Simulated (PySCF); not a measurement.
norbornene (C7H10), singlet, geometry from GFN2-xTB. Base run: MP2/6-31G run with PySCF.

Input for PySCF:
```python
from pyscf import gto, scf, mp

mol = gto.M(
    atom='''
C     1.32272087    0.39661170   -0.60874745
C     0.65583113    1.35910106    0.01395122
C    -0.43951356    0.70426990    0.81546597
C    -1.46376090    0.19257323   -0.22539064
C    -0.68939898   -0.92502547   -0.94843992
C     0.68183838   -0.91412254   -0.23158024
C     0.24857962   -0.60772382    1.20556367
H     2.12640607    0.49233259   -1.31606908
H     0.78895133    2.42261564   -0.06724000
H    -0.87275457    1.30119303    1.61455339
H    -1.77485822    0.98803604   -0.90137047
H    -2.34972375   -0.19703434    0.27552267
H    -0.58178691   -0.73386547   -2.01538361
H    -1.17515213   -1.89223615   -0.82121665
H     1.28069447   -1.80677471   -0.39619861
H     1.09152160   -0.45950682    1.87923150
H    -0.43107726   -1.34886421    1.62323525
''',
    basis='6-31g',
    verbose=5,
)

mf = scf.RHF(mol)
mf.kernel()

pt = mp.MP2(mf, frozen=7)
pt.kernel()
print('E(MP2) = %.10f' % pt.e_tot)
mf.analyze()
```

Each row names what was changed in the base input (with any setting that the change needs).

| change | basis functions | E (Eh) | MP2 correlation (Eh) | SCF-reference HOMO (eV) | SCF-reference HOMO-LUMO gap (eV) | SCF-reference dipole (D) | core-seconds (rough) |
|---|---|---|---|---|---|---|---|
| base | 83 | -271.37223 | -0.62251 | -9.07 | 14.06 | 0.20 | 3 |
| basis = STO-3G | 45 | -268.03005 | -0.37208 | -7.72 | 16.52 | 0.15 | 2 |
| basis = 3-21G | 83 | -269.98914 | -0.62258 | -9.12 | 14.26 | 0.21 | 2 |
| basis = pcseg-0 | 83 | -270.73007 | -0.63289 | -9.40 | 14.09 | 0.25 | 3 |
| basis = 6-31G* | 118 | -271.75773 | -0.89798 | -9.06 | 14.13 | 0.12 | 8 |
| basis = def2-SV(P) | 118 | -271.52651 | -0.89040 | -9.30 | 13.92 | 0.19 | 8 |
| basis = 6-31+G* | 146 | -271.77022 | -0.90582 | -9.16 | 11.17 | 0.28 | 20 |
| basis = cc-pVDZ | 148 | -271.84327 | -0.96284 | -9.16 | 13.88 | 0.19 | 20 |
| basis = 6-31G** | 148 | -271.83883 | -0.96239 | -9.06 | 14.11 | 0.13 | 20 |
| basis = pc-1 | 148 | -271.74963 | -0.96448 | -9.27 | 13.62 | 0.30 | 20 |
| basis = pcseg-1 | 148 | -271.74548 | -0.96490 | -9.26 | 13.57 | 0.29 | 20 |
| basis = def2-SVP | 148 | -271.62560 | -0.96200 | -9.25 | 13.88 | 0.21 | 10 |

Totals compare only among sets that treat the same electrons; sets with core potentials leave the core out.
